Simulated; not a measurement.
Input (RPA@PBE/cc-pVTZ):

Input:
```yaml
crystal:
  periodic: [false, false, false]
  atoms:
    - {symbol: C, position_ang: [2.30457836, -0.00039907, 0.68077579]}
    - {symbol: C, position_ang: [1.17178385, 0.01360531, 0.02880527]}
    - {symbol: C, position_ang: [0.43715751, -1.25916524, -0.36033251]}
    - {symbol: C, position_ang: [-0.99775438, -1.24575671, 0.18268626]}
    - {symbol: C, position_ang: [-1.74374187, 0.02128759, -0.23688354]}
    - {symbol: C, position_ang: [-0.98778193, 1.28130548, 0.18591604]}
    - {symbol: C, position_ang: [0.44808728, 1.28425016, -0.35602467]}
    - {symbol: H, position_ang: [2.98970253, -0.73796228, 1.06938706]}
    - {symbol: H, position_ang: [0.97819948, -2.13755229, -0.00745561]}
    - {symbol: H, position_ang: [0.40449001, -1.31486769, -1.45522586]}
    - {symbol: H, position_ang: [-0.96348724, -1.30211286, 1.27523597]}
    - {symbol: H, position_ang: [-1.53057828, -2.13455373, -0.16483587]}
    - {symbol: H, position_ang: [-1.86628654, 0.02289238, -1.32604102]}
    - {symbol: H, position_ang: [-2.74940233, 0.02394623, 0.19037118]}
    - {symbol: H, position_ang: [-0.95368836, 1.33482311, 1.27864478]}
    - {symbol: H, position_ang: [-1.51391488, 2.17450420, -0.15963709]}
    - {symbol: H, position_ang: [0.41253718, 1.34573272, -1.45063296]}
    - {symbol: H, position_ang: [0.99845543, 2.15438489, 0.00053377]}
basis:
  gaussian:
    orbitals: cc-pVTZ
hamiltonian:
  xc: pbe
magnetization: {spin_polarized: true, initial_magnetization: 1}
correlation: {method: rpa, electrons: outside_noble_gas}
```

Output:

```
Functional definition: PBE
integrals: 1.58 GiB planned
2064 factors; integrals over basis functions are off by at most 1.0e-3 eV
0.51 GiB of the device are held for the grids
2.47 GiB of device memory are held for the factors and their scratch space
mean field: 3.27 GiB planned
mean field evaluation 1: about -7408.2271 eV, gradient 6.3e1 eV
mean field evaluation 2: about -7408.2102 eV, gradient 6.3e1 eV
mean field evaluation 4: about -7424.4991 eV, gradient 2.7e1 eV
mean field evaluation 8: about -7428.2386 eV, gradient 4.0e-1 eV
mean field evaluation 16: about -7428.2380 eV, gradient 9.1e-4 eV
mean field -7428.23799466 eV, -272.9827112634 hartree, gradient 5.6e-6 eV, S^2 0.757723; 1 other end points of the search recorded, 0 dependent functions left out
7 core orbitals not correlated
reference -7386.02026255 eV, -271.4312382245 hartree; 20, 19 occupied and 337, 338 virtual orbitals, 2064 factors
Total energy: -7438.15151448 eV, -273.3470263969 hartree
```
